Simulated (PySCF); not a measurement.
Compound: [OsCp(CO)2(CS)]+, C₈H₅O₂OsS (charge +1 and singlet state).
Geometry (PBE0-D3(BJ)/def2-SVP, Å), atoms numbered from 1 in this order:
```
atom  x, y, z in Å
Os1    0.0152    0.1178   -0.6262
C2     0.7345   -1.1387    1.1283
C3    -0.6937   -1.1539    1.1279
C4    -1.1604    0.1762    1.3233
C5    -0.0077    1.0240    1.4860
C6     1.1490    0.2160    1.3696
H7     1.3874   -2.0057    1.0363
H8    -1.3224   -2.0332    0.9844
H9    -2.2021    0.4871    1.3965
H10   -0.0240    2.0958    1.6836
H11    2.1797    0.5627    1.4503
C12    1.5935    0.3037   -1.7101
O13    2.5535    0.4067   -2.3061
C14   -0.8107    1.6081   -1.5181
O15   -1.3179    2.5025   -1.9982
C16   -0.7358   -1.0793   -1.9046
S17   -1.3665   -2.0903   -2.8626
```

Theory: PBE0-D3(BJ)/def2-SVP geometry optimisation, gas phase, def2 core potentials past Kr in PySCF 2.14.0.

Masses are those of the commonest isotopes; rigid-rotor values at the optimised geometry. The values belong to one conformer.

(1) What are A, B and C (GHz)?

(2) Classify the top.

(3) What does the inertial defect say?

(4) Which types of transition are allowed, and where do some lines up to J = 5 fall?

## Answers

(1) Ia = 599.58, Ib = 816.58, Ic = 899.40 u·Å²; 505379 MHz·u·Å²/I gives 842.9, 618.9 and 561.9 MHz, that is A = 0.8429, B = 0.6189, C = 0.5619 GHz.

(2) An asymmetric top; Ray's κ = -0.594.

(3) Not planar: Δ = Ic − Ia − Ib = -516.75 u·Å². For a rigid frame Δ = −2 Σ m c², so Σ m c² = 258.38 u·Å² lies off the ab plane: 13.35 from hydrogen and 245.03 from heavier atoms. The atom farthest from that plane is 2.25 Å away.

(4) The dipole components (about the centre of mass, as the species is charged) are |μa| = 1.67 D, |μb| = 2.59 D, |μc| = 0.00 D. Intensities carry the squares of the components, which stand as 0.41 : 1.00 : 0.00 (a : b : c). Some lines, for components of 0.1 D or more:

```csv
type,branch,"J(Ka,Kc)",MHz,lower level (cm⁻¹)
b,Q,"2(1,1) ← 2(0,2)",348,0.118
b,Q,"3(1,2) ← 3(0,3)",463,0.235
a,Q,"5(1,4) ← 5(1,5)",828,0.583
b,Q,"5(3,2) ← 5(2,3)",1094,0.633
b,Q,"5(2,4) ← 5(1,5)",1211,0.583
b,Q,"3(3,1) ← 3(2,2)",1268,0.270
b,Q,"5(5,1) ← 5(4,2)",2253,0.727
a,R,"2(1,2) ← 1(1,1)",2305,0.047
a,R,"2(0,2) ← 1(0,1)",2352,0.039
a,R,"2(1,1) ← 1(1,0)",2419,0.049
b,R,"3(0,3) ← 2(1,2)",3329,0.124
a,R,"3(0,3) ← 2(0,2)",3506,0.118
a,R,"3(1,2) ← 2(1,1)",3621,0.129
a,R,"4(1,4) ← 3(1,3)",4593,0.239
a,R,"4(3,2) ← 3(3,1)",4740,0.312
a,R,"5(1,5) ← 4(1,4)",5729,0.392
b,R,"4(3,2) ← 3(2,1)",5962,0.272
b,R,"4(3,1) ← 3(2,2)",6015,0.270
a,R,"5(2,3) ← 4(2,2)",6024,0.432
b,R,"5(2,4) ← 4(1,3)",6377,0.411
b,R,"4(4,1) ← 3(3,0)",6492,0.312
b,R,"4(4,0) ← 3(3,1)",6493,0.312
b,R,"5(3,2) ← 4(2,3)",7247,0.427
b,R,"5(5,0) ← 4(4,1)",8178,0.529
```

PBE0-D3(BJ)/def2-SVP frequencies: not computed here. These are rigid-rotor constants of the computed structure; measured ground-state constants (B0) also hold zero-point vibration.

Run time: the PBE0-D3(BJ)/def2-SVP geometry optimisation behind this (17 atoms in its input) needed 17 min of wall time on one thread of Arm Neoverse N1, with a peak memory of 1.4 GiB. The host was shared with other jobs.
